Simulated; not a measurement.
Reactions of C$_{3}$H$_{8}$O, SMILES `CCOC`.

Computed with an electronic-structure code on PBE0-D4/def2-TZVP structures; ΔE is electronic, products minus reactants. CBS: MP2 limit from def2 TZ/QZ plus the TZ coupled-cluster correction, frozen cores. This one scheme is used for every species, atoms too. Functionals use def2-TZVPP. Open shells (•) are unrestricted, without spin–orbit coupling. Elements past krypton have def2 core potentials. Bonds to I are less sure, by a few kJ/mol each and by 10 to 20 or more in all where they break to atoms, as the def2 sets lack core-valence functions. Each species was taken in one conformer, which may not be the lowest.

```tsv
reaction	PBE0-D4 (kJ/mol)	CCSD(T)/def2-SVP (kJ/mol)	CCSD(T)/CBS(def2) (kJ/mol)
`CCOC` → `[CH2]` (triplet) + `CCO`	396	389	397
`CCOC` → `[CH3]`• + `[CH2]OC`•	381	387	392
`CCOC` + HI → `COCI` + CH₄	-10	11	-11
`CCOC` → `[CH2]COC`• + H•	446	451	465
`CCOC` → `[CH3]`• + `CC[O]`•	361	368	383
`CCOC` → `COC` + `[CH2]` (triplet)	445	433	449
`CCOC` → CH₃OH + `C=C`	100	96	80
`CCOC` + `[CH3]`• → `[CH2]COC`• + CH₄	-13	-5	-8
```

Largest T1 diagnostic: 0.018, for `CC[O]`•.

Wall times of runs on species here (2 to 12 atoms): CCSD(T)/def2-SVP single point (13 runs), 0.2 to 27 s each; PBE0-D4/def2-TZVP vibrational analysis (13 runs), 1.7 s to 6.3 min each. They ran on 2 to 4 threads of AMD EPYC 7R13 or Arm Neoverse V1 (where recorded). Some hosts were shared with other jobs. The program was a development build.
